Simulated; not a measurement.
Candidate structures and what became of them. CH6F2Si2, drawn as FC[Si@H](F)[SiH3]. Multiplicity 1 throughout.

Atoms are numbered as in this geometry, which each start damages in one way:

```xyz
11

F     -1.6326     0.5489     1.4407
C     -1.5217     0.6981     0.0716
Si    -0.2941    -0.5406    -0.5945
F     -0.8097    -2.1020    -0.2216
Si     1.7068    -0.1765     0.3282
H     -1.1735     1.7252    -0.1617
H     -2.5111     0.5270    -0.4000
H     -0.1927    -0.3921    -2.0537
H      2.6735    -1.1510    -0.1987
H      2.1519     1.1864     0.0023
H      1.6032    -0.3234     1.7875
```
Charge 0, spin multiplicity 1.

Level of theory: PBE0/def2-TZVP, restricted.

```json
[
 {"": "A", "start": "all coordinates scaled by 1.20", "first stationary point": "minimum", "final structure": "same bonds", "point group": "C1", "ΔE (kcal/mol)": "0.0"},
 {"": "B", "start": "positions of C2 and F4 exchanged", "first stationary point": "very flat minimum", "final structure": "complex of CH5FSi2 + FH (closest contact F···H 1.9 Å), F.F/[SiH]=C/[SiH3]", "point group": "Cs", "ΔE (kcal/mol)": "22.1"},
 {"": "C", "start": "bond Si5-H11 stretched by 0.9 A", "first stationary point": "minimum", "final structure": "same bonds", "point group": "C1", "ΔE (kcal/mol)": "0.0"},
 {"": "D", "start": "positions of F1 and Si3 exchanged", "first stationary point": "minimum of the loosely bound pieces", "final structure": "complex of CH5FSi2 + FH (closest contact C···H 2.0 Å), C=[Si](F)[SiH3].F", "point group": "C1", "ΔE (kcal/mol)": "20.1"},
 {"": "E", "start": "all coordinates scaled by 0.85", "first stationary point": "minimum", "final structure": "same bonds", "point group": "C1", "ΔE (kcal/mol)": "0.0"}
]
```

ΔE is the electronic energy of the final structure above the lowest one found. Bonds are judged by distance (1.2 times the sum of covalent radii, 1.32 for bridging hydrogen, 1.5 where pieces are held stiffly; atoms across a flat four-ring of two O, N, S or halogen bridges, and doubly bridged s-block atoms, are not joined). These are local relaxations, not a global search.
B, D: Distances between the pieces and their soft modes are only loosely converged.
